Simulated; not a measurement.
Results of a calculation; reference values are marked as such.
Q: Spin polarisation of the 4f11 shell in Ho. Start: [Xe] 4f(up 5.5, down 5.5) 6s2; electrons of 4f are moved from spin down to spin up, other shells keep equal spins. Code: a radial shooting solver on a logarithmic mesh with Libxc functionals. Model: non-relativistic Kohn-Sham, PBE, spin-polarised, spherical densities, point nucleus. Estimate the energy gained and the exchange splitting at a moment of 3 Bohr magnetons.

A: At moment 3 the spin-polarisation energy is -1.753 eV and the 4f exchange splitting 2.336 eV, that is 0.779 eV per Bohr magneton; E = -I m^2/4 would give I = 0.779 eV.

Timing: of two timed runs behind this, the shorter took 0.26 s of wall time and the longer 0.27 s, on one thread (processor not recorded).
